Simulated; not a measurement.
Reactions of CH7ClOSSi2, SMILES `CO[SiH2]S[SiH2]Cl`.

Calculated with an electronic-structure code (gas phase, PBE0-D4/def2-TZVP geometries, no zero-point term in ΔE). CCSD(T)/CBS adds triple-zeta CCSD(T) − MP2 to the extrapolated MP2 energy (def2 sets, frozen cores). This one scheme is used for every species. DFT in def2-TZVPP. B3LYP here is the variant with VWN-RPA as its local correlation; programs differ in this. Open shells (•) are unrestricted, without spin–orbit coupling. For Ge outer-core shells are correlated without core-valence functions, which leaves a few kJ/mol of doubt a bond. Scalar relativity is left out up to krypton. Each species was taken in one conformer, which may not be the lowest.

```tsv
reaction	MP2/CBS(def2) (kJ/mol)	B3LYP-D4 (kJ/mol)	CCSD(T)/CBS(def2) (kJ/mol)
`CO[SiH2]S[SiH2]Cl` + NH₃ → `CO[SiH2]N` + `S[SiH2]Cl`	13	9	9
`CO[SiH2]S[SiH2]Cl` + H–F → `CO[SiH2]F` + `S[SiH2]Cl`	-72	-82	-79
`CO[SiH2]S[SiH2]Cl` + `C=[N][GeH3]` → `C=N[SiH2]Cl` + `CO[SiH2][S][GeH3]`	-35	-37	-36
`CO[SiH2]S[SiH2]Cl` + `C[SiH2]N` → `C[SiH2]N[SiH2]Cl` + `CO[SiH2]S`	-1	-5	-6
`CO[SiH2]S[SiH2]Cl` + `C[SiH2]P` → `CO[SiH2]P` + `C[SiH2]S[SiH2]Cl`	7	10	7
`CO[SiH2]S[SiH2]Cl` → `[CH2]` (triplet) + `O[SiH2]S[SiH2]Cl`	384	376	375
`CO[SiH2]S[SiH2]Cl` → `C[O]`• + `[SiH2]S[SiH2]Cl`•	537	461	498
`CO[SiH2]S[SiH2]Cl` + H₂ → `CO[SiH3]` + `S[SiH2]Cl`	68	56	57
`CO[SiH2]S[SiH2]Cl` + `CN[SiH2]Cl` → `CN([SiH2]Cl)[SiH2]Cl` + `CO[SiH2]S`	7	7	4
`CO[SiH2]S[SiH2]Cl` + CH₃OH → `CO[SiH2]S[SiH2]OC` + HCl	6	0	2
```

Largest T1 diagnostic: 0.019, for `C[O]`•.

Wall times of runs on species here (2 to 17 atoms): PBE0-D4/def2-TZVPP single point (26 runs), 0.05 to 7 s each on 2 to 4 threads, plus one NVIDIA H100 GPU for 4 of the runs; PBE0-D4/def2-TZVP vibrational analysis (18 runs), 0.15 s to 4.1 min each on 2 to 4 threads, plus one NVIDIA H100 GPU for one of the runs. They ran on various AMD EPYC, Arm Neoverse and Intel Xeon processors (where recorded). Some hosts and some GPUs were shared with other jobs. The program was a development build.
